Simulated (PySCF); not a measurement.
Isomers of C6H11NOSi2, mass 169.038 u with the commonest isotopes. Computed with PBE0/pcSseg-1 in PySCF (dipole) on a GFN2-xTB geometry, gas phase. One conformer each, none proved a minimum here; rigid rotors.

**Question.** Order these by rotational constant B, smallest first.
A. `[SiH3:1][O:2][SiH2:3][NH:4][c:5]1[cH:6][cH:7][cH:8][cH:9][cH:10]1` with Si1–O2–Si3–N4 180°, O2–Si3–N4–C5 180°, Si3–N4–C5–C6 180°
B. `[N:1]#[C:2][Si@@H:3]1[CH2:4][C@@H:5]([CH2:6][SiH3:7])[CH:8]=[CH:9][O:10]1` with C4–C5–C6–Si7 -60°, C2–Si3–C4–C5 -78°, Si3–C4–C5–C6 -174°, C4–C5–C8–C9 36°, C8–C9–O10–Si3 -11°
C. `[CH:1]#[C:2][C:3]#[C:4][Si@@H:5]([O:6][CH2:7][CH3:8])[SiH2:9][NH2:10]` with C4–Si5–O6–C7 -58°, Si5–O6–C7–C8 -170°, C4–Si5–Si9–N10 -160°, Si5–Si9–N10–H 44° and -177°

**Answer.** A (362.1 MHz), C (508.0 MHz), B (619.8 MHz).

**Question.** Order these by radius of gyration √(Σ m r²/M), largest first.
A. `[SiH3:1][O:2][SiH2:3][NH:4][c:5]1[cH:6][cH:7][cH:8][cH:9][cH:10]1` with Si1–O2–Si3–N4 180°, O2–Si3–N4–C5 180°, Si3–N4–C5–C6 180°
B. `[CH:1]#[C:2][C:3]#[C:4][Si@@H:5]([O:6][CH2:7][CH3:8])[SiH2:9][NH2:10]` with C4–Si5–O6–C7 -58°, Si5–O6–C7–C8 -170°, C4–Si5–Si9–N10 -160°, Si5–Si9–N10–H 44° and -177°
C. `[N:1]#[C:2][Si@@H:3]1[CH2:4][C@@H:5]([CH2:6][SiH3:7])[CH:8]=[CH:9][O:10]1` with C4–C5–C6–Si7 -60°, C2–Si3–C4–C5 -78°, Si3–C4–C5–C6 -174°, C4–C5–C8–C9 36°, C8–C9–O10–Si3 -11°

**Answer.** A (2.992 Å), B (2.917 Å), C (2.560 Å).

**Question.** Order these by out-of-plane moment Σ m c² = (Ia + Ib − Ic)/2, largest first.
A. `[N:1]#[C:2][Si@@H:3]1[CH2:4][C@@H:5]([CH2:6][SiH3:7])[CH:8]=[CH:9][O:10]1` with C4–C5–C6–Si7 -60°, C2–Si3–C4–C5 -78°, Si3–C4–C5–C6 -174°, C4–C5–C8–C9 36°, C8–C9–O10–Si3 -11°
B. `[CH:1]#[C:2][C:3]#[C:4][Si@@H:5]([O:6][CH2:7][CH3:8])[SiH2:9][NH2:10]` with C4–Si5–O6–C7 -58°, Si5–O6–C7–C8 -170°, C4–Si5–Si9–N10 -160°, Si5–Si9–N10–H 44° and -177°
C. `[SiH3:1][O:2][SiH2:3][NH:4][c:5]1[cH:6][cH:7][cH:8][cH:9][cH:10]1` with Si1–O2–Si3–N4 180°, O2–Si3–N4–C5 180°, Si3–N4–C5–C6 180°

**Answer.** A (69.49 u·Å²), B (42.29 u·Å²), C (5.91 u·Å²).

```csv
SMILES,point group,Ia (u·Å²),Ib (u·Å²),Ic (u·Å²),κ,μa (D),μb (D),μc (D)
C#CC#C[Si@@H](OCC)[SiH2]N,C1,486.13,994.78,1396.33,-0.57,0.41,1.16,0.89
N#C[Si@@H]1C[C@@H](C[SiH3])C=CO1,C1,361.54,815.35,1037.91,-0.71,2.20,2.77,1.94
[SiH3]O[SiH2]Nc1ccccc1,Cs,123.89,1395.58,1507.66,-0.99,1.23,0.30,0.00
```

Timing: 3 timed runs behind this (PBE0/pcSseg-1 NMR shielding; inputs of 21 atoms) needed 76 s to 2.2 min of wall time each, on one thread of Arm Neoverse N1 or Arm Neoverse V1. The hosts were shared, so the times are rough.
